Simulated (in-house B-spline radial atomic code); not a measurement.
**Ionising U IV (U3+) with different functionals**

Computed with an all-electron radial atomic-structure program (B-spline basis): scalar-relativistic (spin-free X2C) Hamiltonian, Fermi nucleus of rms radius 5.8571 fm, spin-polarised at highest spin, spherical fractional occupations for the functionals, and exact exchange of hybrids averaged over the configuration. The ionisation energy is the difference of two self-consistent energies, [Rn] 5f3 → [Rn] 5f2, without Breit or QED terms; ε is the level of the shell that loses the electron (its least bound occupied spin orbital). There is no spin-orbit coupling in this Hamiltonian.

```json
{"method": "PBE0", "rung": "global hybrid", "ΔSCF (eV)": "32.81", "-ε(5f) (eV)": "28.07"}
{"method": "B3LYP", "rung": "global hybrid", "ΔSCF (eV)": "32.81", "-ε(5f) (eV)": "27.66"}
{"method": "TPSSh", "rung": "global hybrid", "ΔSCF (eV)": "32.87", "-ε(5f) (eV)": "26.88"}
{"method": "BHandHLYP", "rung": "global hybrid", "ΔSCF (eV)": "32.19", "-ε(5f) (eV)": "29.58"}
{"method": "r2SCAN0", "rung": "global hybrid", "ΔSCF (eV)": "32.63", "-ε(5f) (eV)": "27.93"}
{"method": "B97-1", "rung": "global hybrid", "ΔSCF (eV)": "32.81", "-ε(5f) (eV)": "27.72"}
{"method": "HSE06", "rung": "range-separated hybrid", "ΔSCF (eV)": "32.77", "-ε(5f) (eV)": "27.63"}
{"method": "wB97X", "rung": "range-separated hybrid", "ΔSCF (eV)": "32.60", "-ε(5f) (eV)": "30.50"}
{"method": "CAM-B3LYP", "rung": "range-separated hybrid", "ΔSCF (eV)": "32.68", "-ε(5f) (eV)": "29.44"}
{"method": "LC-wPBE", "rung": "range-separated hybrid", "ΔSCF (eV)": "32.79", "-ε(5f) (eV)": "30.93"}
```

(1) Among the functionals, which spreads more, the ΔSCF values or the orbital energies?

(2) How do they compare with the NIST value?

## Answers

(1) The orbital energies: ΔSCF values span about 0.68 eV and the orbital energies 4.04 eV; here energy differences depend much less on the functional than eigenvalues do.

(2) NIST lists 37 eV ± 1 (measured, ground level to ground level). Errors run from -4.51 to -3.83 eV. The correlated functionals all miss on the same side by more than they spread, so the cause is common to them (spin-orbit coupling, Breit-QED terms, multiplet and fine-structure energies, or a listed next ion that isn't the cheapest removal here) and closeness doesn't rank the functionals.

Time and hardware: 10 timed runs behind this needed 1.3 to 10 s of wall time each (median 1.6 s), on one thread (processor not recorded).
